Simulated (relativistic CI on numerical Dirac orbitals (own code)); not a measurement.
# Energy levels of Md⁴¹⁺

Computed by Dirac-Coulomb-Breit CI, orbitals from a KLI potential per configuration, a model potential for QED, unscaled Slater integrals (own radial code, finite nucleus).

Configurations in the expansion (outside the closed core [Kr]): 4d¹⁰4f¹⁴, 4d¹⁰4f¹³5s, 4d¹⁰4f¹²5s², 4d¹⁰4f¹³5p, 4d¹⁰4f¹²5s5p, 4d¹⁰4f¹³5d, 4d¹⁰4f¹²5p², 4d¹⁰4f¹²5s5d, 4d⁹4f¹⁴5s, 4d⁹4f¹³5s², 4d¹⁰4f¹²5p5d, 4d¹⁰4f¹³5f, 4d⁹4f¹³5s5p, 4d⁹4f¹⁴5p, 4d¹⁰4f¹³6s, 4d¹⁰4f¹²5d². Levels of other configurations are missing.

```tsv
No.	Configuration	Term	J	E (eV)	%	Next component (%)	Landé g	Lifetime (s)
41	4d¹⁰4f¹²5s5p	³F°	3	643.821	25	22 ³D°	1.077	3.72e-11
42	4d¹⁰4f¹²5s5p	³F°	4	643.837	25	20 ¹G°	1.101	3.78e-11
43	4d¹⁰4f¹²5s5p	³D°	2	644.209	27	27 ³F°	1.082	1.43e-08
44	4d¹⁰4f¹²5s5p	³D°	1	650.211	42	19 ³P°	0.867	3.49e-11
45	4d¹⁰4f¹²5s5p	³F°	3	650.530	27	26 ³D°	1.168	3.77e-11
46	4d¹⁰4f¹²5s5p	³F°	2	650.661	25	21 ³P°	1.069	3.50e-11
47	4d¹⁰4f¹²5s5p	³P°	0	655.429	57	38 ⁵D°		2.58e-08
48	4d¹⁰4f¹²5s5p	⁵I°	5	655.431	28	20 ⁵H°	1.020	1.42e-09
49	4d¹⁰4f¹²5s5p	³G°	4	657.446	24	14 ³H°	1.026	4.06e-10
50	4d¹⁰4f¹²5s5p	⁵G°	3	658.144	28	24 ⁵F°	1.089	6.48e-10
51	4d¹⁰4f¹³5d	³P°	1	659.185	47	43 ³D°	1.023	4.98e-13
52	4d¹⁰4f¹³5d	³H°	4	659.187	86	11 ¹G°	0.831	4.84e-13
53	4d¹⁰4f¹³5d	³F°	2	660.372	58	25 ¹D°	0.847	5.06e-13
54	4d¹⁰4f¹²5s5p	⁵I°	6	661.594	31	28 ³I°	1.076	3.53e-11
55	4d¹⁰4f¹²5s5p	³H°	5	661.708	25	21 ³I°	1.043	3.52e-11
56	4d¹⁰4f¹²5s5p	³P°	1	661.747	37	23 ⁵D°	1.388	6.02e-12
57	4d¹⁰4f¹²5s5p	³G°	4	662.650	27	20 ³H°	0.978	2.95e-11
58	4d¹⁰4f¹³5d	³G°	3	662.766	70	19 ¹F°	0.839	4.88e-13
59	4d¹⁰4f¹²5s5p	⁵F°	2	663.177	25	20 ³D°	1.121	5.82e-11
60	4d¹⁰4f¹³5d	³H°	6	663.997	97	1 4d¹⁰4f¹²5s5p ³H°	1.159	1.78e-12
61	4d¹⁰4f¹²5s5p	³G°	5	664.167	27	21 ³H°	1.093	3.24e-11
62	4d¹⁰4f¹²5s5p	¹G°	4	664.196	20	20 ³F°	1.022	3.46e-11
63	4d¹⁰4f¹³5d	¹D°	2	664.390	57	21 ³P°	1.114	1.86e-12
64	4d¹⁰4f¹²5s5p	³G°	3	664.729	25	25 ³D°	0.994	2.00e-11
65	4d¹⁰4f¹²5s5p	⁵G°	4	664.891	30	24 ³F°	1.157	2.47e-11
66	4d¹⁰4f¹²5s5p	³G°	3	665.086	28	19 ³F°	1.050	2.80e-11
67	4d¹⁰4f¹²5s5p	³K°	6	666.112	40	29 ³I°	0.993	8.36e-11
68	4d¹⁰4f¹²5s5p	³F°	2	666.388	28	20 ¹D°	1.063	1.85e-11
69	4d¹⁰4f¹³5d	¹F°	3	667.224	46	44 ³D°	1.138	1.76e-12
70	4d¹⁰4f¹³5d	³F°	4	667.274	60	34 ¹G°	1.151	1.77e-12
71	4d¹⁰4f¹²5s5p	⁵D°	1	667.795	38	30 ⁵P°	1.626	7.76e-12
72	4d¹⁰4f¹³5d	³G°	5	667.888	81	17 ¹H°	1.160	1.73e-12
73	4d¹⁰4f¹³5d	¹P°	1	668.280	84	12 ³P°	1.075	1.89e-13
74	4d¹⁰4f¹²5s5p	³D°	3	671.060	27	21 ⁵D°	1.216	3.02e-11
75	4d¹⁰4f¹²5s5p	³D°	2	671.105	25	17 ⁵G°	1.108	3.49e-11
76	4d¹⁰4f¹²5s5p	³P°	1	671.696	33	19 ³S°	1.109	3.75e-11
77	4d¹⁰4f¹²5s5p	³H°	6	672.010	40	30 ³K°	1.027	3.74e-11
78	4d¹⁰4f¹²5s5p	³K°	7	672.194	40	30 ³I°	1.050	3.64e-11
79	4d¹⁰4f¹²5s5p	³I°	5	673.099	36	31 ³H°	0.952	2.92e-11
80	4d¹⁰4f¹²5s5p	³P°	0	675.259	49	28 ⁵D°		2.78e-11
81	4d¹⁰4f¹²5s5p	³D°	1	675.351	51	20 ⁵P°	1.176	2.33e-11
82	4d¹⁰4f¹²5s5p	⁵D°	2	675.389	38	28 ³P°	1.432	3.57e-11
83	4d¹⁰4f¹²5s5p	⁵I°	4	677.239	37	32 ³H°	0.795	5.05e-10
84	4d¹⁰4f¹³5d	³P°	0	681.419	98	1 4d¹⁰4f¹²5s5p ³P°		1.88e-12
85	4d¹⁰4f¹²5s5p	³I°	5	683.581	34	21 ³H°	0.954	2.60e-11
```

Energies count from the lowest computed level; ° marks odd parity; lifetimes are radiative, by E1, M1, E2, M2 decay to levels of this space only.

The mean weight of the leading LS term, summed over parents, in these 45 levels is 42 %, and that of the leading jj configuration (from the same eigenvectors) 96 %, so jj coupling describes them better and the LS labels are nominal.

At this charge energies of transitions that change n are usually good to better than 1 %, and those within a shell (Δn = 0) to a few per cent.

LS names give the leading component of a level, which can be under half, so a name can repeat, a term be missing and a line seem to break the LS rules.

The calculation behind this took 1.3 s on one thread (processor not recorded).
